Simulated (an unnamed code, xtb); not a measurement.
One start, two levels: [Si(Me)2]+ (intended: bonds 6 C–H, 2 C–Si), torsions set: C2-Si1-C6-H7 = -60 deg, C6-Si1-C2-H3 = 60 deg.

```xyz
9

Si     0.3936     0.8359     0.8702
C     -1.3010     0.6946    -0.0410
H     -1.7597    -0.2724     0.1624
H     -1.2380     0.8092    -1.1245
H     -1.9923     1.4500     0.3307
C      1.3338    -0.6457     0.0751
H      0.8110    -1.5826     0.2728
H      2.3486    -0.7492     0.4613
H      1.4038    -0.5397    -1.0068
```
Charge +1, spin multiplicity 2.

With GFN2-xTB in xtb 6.7.1 the first stationary point (minimum) lies 0.323 eV below the start; the intended bonds are there; point group C2v.

What does PBE0/def2-TZVP, unrestricted in the unnamed code give from the same start?

The same connectivity: the first stationary point (first-order saddle, 43i cm⁻¹; C2v, probably held by the symmetry of the start) lies 0.51 eV below the start; after following the imaginary mode down by a further 0.001 eV, the intended bonds are there; point group C2.
Bond lengths (Å): Si1–C2 1.833, Si1–C6 1.833, C2–H3 1.097, C2–H4 1.101, C2–H5 1.090, C6–H7 1.101, C6–H8 1.090, C6–H9 1.097; angles (°): C2–Si1–C6 121.1, Si1–C2–H3 109.1, Si1–C2–H4 106.7, Si1–C2–H5 113.1, H3–C2–H4 108.0, H3–C2–H5 110.7, H4–C2–H5 108.9, Si1–C6–H7 106.7, Si1–C6–H8 113.1, Si1–C6–H9 109.1, H7–C6–H8 108.9, H7–C6–H9 108.0, H8–C6–H9 110.7. GFN2-xTB: This xTB method has no spin polarisation; the multiplicity only sets the occupations.
PBE0: <S²> = 0.75. Bonds are judged by distance (1.2 times the sum of covalent radii, 1.32 for bridging hydrogen, 1.5 where pieces are held stiffly; atoms across a flat four-ring of two O, N, S or halogen bridges, and doubly bridged s-block atoms, are not joined).
